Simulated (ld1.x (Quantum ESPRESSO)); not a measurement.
Pseudopotential generation for Ga: ultrasoft, LDA (PZ), scalar-relativistic.

* Element: Ga (Z = 31)
* Generator: ld1.x (Quantum ESPRESSO) 7.5
* Type: ultrasoft
* Functional: LDA (PZ)
* Relativity: scalar-relativistic
* Frozen core: [Ar]
* Valence charge: 13
* Reference configuration: 3d10 4s2 4p0.75 (charge +0.25)
* Partial waves: 4s (bound): rcut 1.10, rcutus 1.45 bohr; 4s channel at -0.4 Ry: rcut 1.10, rcutus 1.45 bohr; 4p (bound): rcut 2.00, rcutus 2.30 bohr; 4p channel at 5.05 Ry: rcut 2.00, rcutus 2.30 bohr; 3d (bound): rcut 0.95, rcutus 1.20 bohr; 3d channel at -0.6 Ry: rcut 0.95, rcutus 1.20 bohr
* Local potential: all-electron potential smoothed inside 1.50 bohr (lloc = -1)
* Core correction: a·sin(br)/r model core, default radius (core density twice the valence density)
* Augmentation charge: PSQ, radius 0.80 bohr

All-electron outer shells of the reference configuration (LDA (PZ), scalar-relativistic, ld1.x):

```csv
shell,level (eV),outermost node (bohr),outermost maximum (bohr)
3s,-149.28,0.27,0.56
3p,-100.51,0.24,0.56
3d,-21.25,–,0.53
4s,-10.88,0.81,1.87
4p,-4.22,0.87,2.47
```

(1) Does this generation succeed?

Results:

(1) No. ld1.x (Quantum ESPRESSO) 7.5 stopped with "chargeps: negative rho": the pseudo-density turned negative during the self-consistent test, most likely because a state had been found with a wrong node count and its wave set to zero before. Before that it printed "Warning: n=1, l=0 expected 0 nodes, found 1".

Time and hardware: the calculation behind this lasted 0.67 s of wall time on one thread (processor not recorded).
